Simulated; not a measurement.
Reactions of CH5BF2Si (`CB(F)[SiH2]F`).

Computed with an electronic-structure code on PBE0-D4/def2-TZVP structures; ΔE is electronic, products minus reactants. CBS: MP2 limit from def2 TZ/QZ plus the TZ coupled-cluster correction, frozen cores. This one scheme is used for every species. DFT in def2-TZVPP. B3LYP here is the variant with VWN-RPA as its local correlation; programs differ in this. Elements past krypton have def2 core potentials. For I, Se outer-core shells are correlated without core-valence functions, which leaves a few kJ/mol of doubt a bond. Scalar relativity is left out up to krypton. One conformer a species, not always the lowest.

```
                                                     reaction  r2SCAN-D4 (eV)  B3LYP-D4 (eV)  ωB97M-V (eV)  CCSD/CBS(def2) (eV)
         `CB(F)[SiH2]F` + `C[SeH]` → `C[Se]B(C)F` + `F[SiH3]`           -1.05          -1.00         -1.03                -1.05
                   `CB(F)[SiH2]F` + HI → `CB(F)I` + `F[SiH3]`           -1.02          -0.96         -1.01                -1.03
`CB(F)[SiH2]F` + `CO[SiH](O)F` → `CO[SiH](F)O[SiH2]F` + `CBF`           -1.60          -1.65         -1.66                -1.70
                  `CB(F)[SiH2]F` + CH₄ → `CB(C)[SiH2]F` + H–F            1.51           1.53          1.49                 1.43
                `CB(F)[SiH2]F` + `CI` → `CB(F)I` + `C[SiH2]F`           -1.64          -1.52         -1.62                -1.58
                      `CB(F)[SiH2]F` + H₂ → `CBF` + `F[SiH3]`           -0.44          -0.49         -0.53                -0.57
            `CB(F)[SiH2]F` + ethanol → `CCOB(C)F` + `F[SiH3]`           -1.88          -1.88         -1.92                -1.91
        `CB(F)[SiH2]F` + `N=C(N)S` → `N=C(S)N[SiH2]F` + `CBF`           -1.00          -1.02         -1.06                -1.07
                `CB(F)[SiH2]F` + `BCS` → `BCS[SiH2]F` + `CBF`           -1.04          -1.01         -1.05                -1.04
                         `CB(F)[SiH2]F` → `CB(F)F` + `[SiH2]`            1.98           1.76          1.70                 1.76
```

Task: Give the CCSD(T)/CBS values in the same order. (Best estimate.)

Result: the program gave: -1.07, -1.04, -1.67, 1.41, -1.58, -0.52, -1.90, -1.07, -1.05, 1.80 eV.

Largest T1 diagnostic: 0.014, for `[SiH2]`.

Wall-clock times of runs on species here (2 to 14 atoms): PBE0-D4/def2-TZVPP single point (23 runs), 0.05 to 6 s each on 2 to 4 threads, plus one NVIDIA H100 GPU for 2 of the runs; r2SCAN-D4/def2-TZVPP single point (23 runs), 0.2 to 9.5 s each on 2 to 4 threads, plus one NVIDIA H100 GPU for 2 of the runs; CCSD(T)/def2-TZVPP single point (23 runs), 0.1 s to 8.1 min each on 2 to 4 threads, plus one NVIDIA H100 GPU for 4 of the runs; PBE0-D4/def2-TZVP vibrational analysis (19 runs), 0.15 s to 5.4 min each on 2 to 4 threads. They ran on various AMD EPYC, Arm Neoverse and Intel Xeon processors (where recorded). Some hosts and some GPUs were shared, so the times are rough. The program was a development build.
